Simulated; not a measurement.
`[SiH3][Si]1(Cl)CN1` + `N=CCO` → `N=CC[SiH3]` + `O[Si]1(Cl)CN1`  (formal exchange of groups at the Si–Si bond)

Computed with an electronic-structure code on PBE0-D4/def2-TZVP structures; ΔE is electronic, products minus reactants. CCSD(T)/CBS adds triple-zeta CCSD(T) − MP2 to the extrapolated MP2 energy (def2 sets, frozen cores). DFT in def2-TZVPP. One conformer a species, not always the lowest.

`[SiH3][Si]1(Cl)CN1`:

```xyz
11

Si   -0.857    1.005   -1.580
Si    0.407   -0.321   -0.151
Cl    1.882   -1.310   -1.196
C     0.686   -0.147    1.649
N    -0.363   -1.096    1.158
H    -1.826    1.785   -0.771
H     0.046    1.924   -2.319
H    -1.580    0.139   -2.547
H     1.610   -0.587    2.028
H     0.310    0.663    2.270
H    -0.315   -2.056    1.460
```

`N=CCO`:

```xyz
9

N    -0.463   -0.087    1.375
C     0.141    0.542    0.462
C     0.233   -0.075   -0.895
O    -0.394   -1.314   -0.952
H    -0.472    0.412    2.260
H     0.612    1.523    0.592
H    -0.210    0.625   -1.620
H     1.298   -0.159   -1.163
H    -0.745   -1.466   -0.059
```

`N=CC[SiH3]`:

Z-matrix (Å, degrees):
```
C
C 1 1.491
Si 1 1.891 2 111.3
H 1 1.095 2 110.4 3 119.0
H 1 1.094 2 111.0 3 -121.0
N 2 1.264 1 128.1 3 101.6
H 2 1.095 1 115.2 3 -76.4
H 3 1.485 1 109.6 2 -64.5
H 3 1.487 1 109.6 2 175.3
H 3 1.486 1 109.8 2 55.5
H 6 1.023 2 110.9 1 1.7
```

`O[Si]1(Cl)CN1`:

Z-matrix (Å, degrees):
```
Si
Cl 1 2.048
C 1 1.809 2 119.0
O 1 1.623 2 108.0 3 -155.9
N 1 1.664 2 121.6 3 60.9
H 3 1.091 1 118.0 2 3.8
H 3 1.088 1 125.3 2 -151.9
H 4 0.959 1 117.1 2 9.7
H 5 1.005 1 139.7 2 9.4
```

| species | PBE0-D4 energy (Eh) |
| --- | --- |
| `[SiH3][Si]1(Cl)CN1` | -1135.24723 |
| `N=CCO` | -209.02176 |
| `N=CC[SiH3]` | -424.42377 |
| `O[Si]1(Cl)CN1` | -919.90062 |

Work out ΔE.

ΔE = (-424.42377) + (-919.90062) − (-1135.24723) − (-209.02176) = -0.05540 Eh = -145.5 kJ/mol. CCSD(T)/CBS gives -165.7 kJ/mol.

Largest T1 diagnostic among the species: 0.012.

From PBE to PBE0 (25 % exact exchange), in def2-TZVPP and without D4, ΔE moves by −9.7 kJ/mol.

Wall times of runs on species here (9 to 11 atoms): PBE0-D4/def2-TZVPP single point (4 runs), 2.2 to 3.1 s each on 2 to 4 threads; PBE0-D4/def2-TZVP relaxation (4 runs), 21 to 34 s each on 2 to 4 threads; CCSD(T)/def2-TZVPP single point (4 runs), 70 s to 5.6 min each on 2 to 4 threads; PBE0-D4/def2-TZVP vibrational analysis (2 runs), 1.7 to 2.5 min each on 2 threads. They ran on various Arm Neoverse and Intel Xeon processors. The hosts were shared, so the times are rough. The program was a development build.
